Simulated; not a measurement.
Values are calculated unless marked as measured or tabulated.
All-electron atom: Fr4+ in [Hg] 6p3 (the NIST ground configuration).

Code: a radial shooting solver on a logarithmic mesh with Libxc functionals. Model: Dirac Kohn-Sham, Wu-Cohen GGA, spin-unpolarised, spherical densities, point nucleus; open shells fill j = l - 1/2 first.

Energy parts (hartree):
total: -24323.7808
kinetic: 29024.6847
electron-nucleus: -62016.1163
Hartree: 9097.9130
exchange-correlation: -430.2622

Orbitals (lengths in bohr, moments of r in powers of bohr):
[
 {"orbital": "1s1/2", "occ.": "2", "eigenvalue (hartree)": "-3720.647", "<r^4>": "2.619e-07"},
 {"orbital": "2s1/2", "occ.": "2", "eigenvalue (hartree)": "-681.1349", "<r^4>": "0.00003656"},
 {"orbital": "2p1/2", "occ.": "2", "eigenvalue (hartree)": "-655.5597", "<r^4>": "0.00002126"},
 {"orbital": "2p3/2", "occ.": "4", "eigenvalue (hartree)": "-548.6017", "<r^4>": "0.00003694"},
 {"orbital": "3s1/2", "occ.": "2", "eigenvalue (hartree)": "-169.0805", "<r^4>": "0.001308"},
 {"orbital": "3p1/2", "occ.": "2", "eigenvalue (hartree)": "-157.4978", "<r^4>": "0.001122"},
 {"orbital": "3p3/2", "occ.": "4", "eigenvalue (hartree)": "-133.2280", "<r^4>": "0.001681"},
 {"orbital": "3d3/2", "occ.": "4", "eigenvalue (hartree)": "-114.5426", "<r^4>": "0.001082"},
 {"orbital": "3d5/2", "occ.": "6", "eigenvalue (hartree)": "-109.4876", "<r^4>": "0.001218"},
 {"orbital": "4s1/2", "occ.": "2", "eigenvalue (hartree)": "-42.00398", "<r^4>": "0.02753"},
 {"orbital": "4p1/2", "occ.": "2", "eigenvalue (hartree)": "-36.88386", "<r^4>": "0.02852"},
 {"orbital": "4p3/2", "occ.": "4", "eigenvalue (hartree)": "-30.74204", "<r^4>": "0.04157"},
 {"orbital": "4d3/2", "occ.": "4", "eigenvalue (hartree)": "-22.48978", "<r^4>": "0.04556"},
 {"orbital": "4d5/2", "occ.": "6", "eigenvalue (hartree)": "-21.34769", "<r^4>": "0.05075"},
 {"orbital": "4f5/2", "occ.": "6", "eigenvalue (hartree)": "-10.55904", "<r^4>": "0.06255"},
 {"orbital": "4f7/2", "occ.": "8", "eigenvalue (hartree)": "-10.27891", "<r^4>": "0.06608"},
 {"orbital": "5s1/2", "occ.": "2", "eigenvalue (hartree)": "-9.57358", "<r^4>": "0.5600"},
 {"orbital": "5p1/2", "occ.": "2", "eigenvalue (hartree)": "-7.69302", "<r^4>": "0.7053"},
 {"orbital": "5p3/2", "occ.": "4", "eigenvalue (hartree)": "-6.37191", "<r^4>": "1.050"},
 {"orbital": "5d3/2", "occ.": "4", "eigenvalue (hartree)": "-3.65945", "<r^4>": "2.094"},
 {"orbital": "5d5/2", "occ.": "6", "eigenvalue (hartree)": "-3.47471", "<r^4>": "2.369"},
 {"orbital": "6s1/2", "occ.": "2", "eigenvalue (hartree)": "-2.40163", "<r^4>": "14.10"},
 {"orbital": "6p1/2", "occ.": "2", "eigenvalue (hartree)": "-1.88585", "<r^4>": "22.18"},
 {"orbital": "6p3/2", "occ.": "1", "eigenvalue (hartree)": "-1.66653", "<r^4>": "32.23"}
]

The highest occupied level is 6p3/2 at -45.349 eV. The density falls to 0.001 e/bohr^3 at r = 3.51 bohr.

The calculation behind this took 0.19 s of wall time on one thread (processor not recorded).
